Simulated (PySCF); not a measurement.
C5H9NOSi.
SMILES with atom numbers: `[CH3:1][n:2]1[cH:3][cH:4][cH:5][c:6]1[O:7][SiH3:8]` (hydrogens: H9, H10, H11 on C1; H12 on C3; H13 on C4; H14 on C5; H15, H16, H17 on Si8)

The same species was optimised twice, with GFN2-xTB and with PBE0-D3(BJ)/def2-SVP (PySCF), and the same property calculations (PySCF, gas phase) were run on both structures.

| coordinate | GFN2-xTB | PBE0-D3(BJ)/def2-SVP | change |
| --- | --- | --- | --- |
| O7–Si8 (Å) | 1.626 | 1.682 | +0.056 |
| C4–C5 (Å) | 1.411 | 1.425 | +0.014 |
| N2–C3 (Å) | 1.365 | 1.377 | +0.012 |
| C5–C6 (Å) | 1.369 | 1.381 | +0.012 |
| C3–C4 (Å) | 1.366 | 1.375 | +0.009 |
| N2–C6 (Å) | 1.362 | 1.365 | +0.003 |
| C1–N2 (Å) | 1.436 | 1.438 | +0.002 |
| C6–O7 (Å) | 1.344 | 1.346 | +0.002 |
| C6–O7–Si8 (°) | 131.0 | 124.4 | -6.6 |
| N2–C6–O7 (°) | 118.9 | 118.1 | -0.8 |
| C5–C6–O7 (°) | 132.0 | 132.5 | +0.5 |
| C4–C5–C6 (°) | 106.6 | 106.1 | -0.5 |
| N2–C3–C4 (°) | 108.7 | 108.3 | -0.4 |
| C1–N2–C6 (°) | 125.2 | 124.8 | -0.4 |
| C3–C4–C5 (°) | 107.4 | 107.7 | +0.3 |
| N2–C6–C5 (°) | 109.1 | 109.4 | +0.3 |
| C5–C6–O7–Si8 (°) | -1 | 1 | +2 |

Rotational constants: A = 3361, B = 1224, C = 911.6 MHz (GFN2-xTB) against A = 3298, B = 1227, C = 909.4 MHz (PBE0-D3(BJ)/def2-SVP).

On the GFN2-xTB structure: lowest singlet, TDDFT (eV) 5.39 [wB97X-D/def2-SVPD]; isotropic polarisability (au) 93.1 [wB97X-D/def2-SVPD]; HOMO (eV) -7.39 [wB97X-D/def2-SVPD]; LUMO (eV) 1.82 [wB97X-D/def2-SVPD]; dipole (D) 1.49 [wB97X-D/def2-SVPD].

Problem. What do these properties become on the PBE0-D3(BJ)/def2-SVP structure?

Solution. 
```
                                    property              level  on GFN2-xTB  on PBE0-D3(BJ)/def2-SVP  change
                  lowest singlet, TDDFT (eV)  wB97X-D/def2-SVPD         5.39                     5.34   -0.05
               isotropic polarisability (au)  wB97X-D/def2-SVPD         93.1                     95.3    +2.2
                                   HOMO (eV)  wB97X-D/def2-SVPD        -7.39                    -7.37   +0.02
                                   LUMO (eV)  wB97X-D/def2-SVPD         1.82                     1.78   -0.04
                                  dipole (D)  wB97X-D/def2-SVPD         1.49                     1.49    0.00
energy, GFN2-xTB geometry as zero (kcal/mol)  wB97X-D/def2-SVPD          0.0                     -3.5    -3.5
```

The heavy atoms differ by 0.046 Å rms after alignment. Among bonds between heavy atoms O7–Si8 changes most (+0.056 Å). Changes are differences of the printed values. Neither structure is proved a minimum here.

Conformer computed: `[CH3:1][n:2]1[cH:3][cH:4][cH:5][c:6]1[O:7][SiH3:8]`: C5–C6–O7–Si8 1°.

wB97X-D is run here without its empirical dispersion term; that term would change no orbital, density or response property at a fixed geometry.

Wall times with 17 atoms in the input: TDDFT wB97X-D/def2-SVPD (2 runs), 91 s to 2.4 min each; PBE0-D3(BJ)/def2-SVP geometry optimisation, 4.9 min. They ran on one thread of Arm Neoverse N1 (where recorded). Each time covers all that its run computed. Some hosts were shared, so the times are rough.
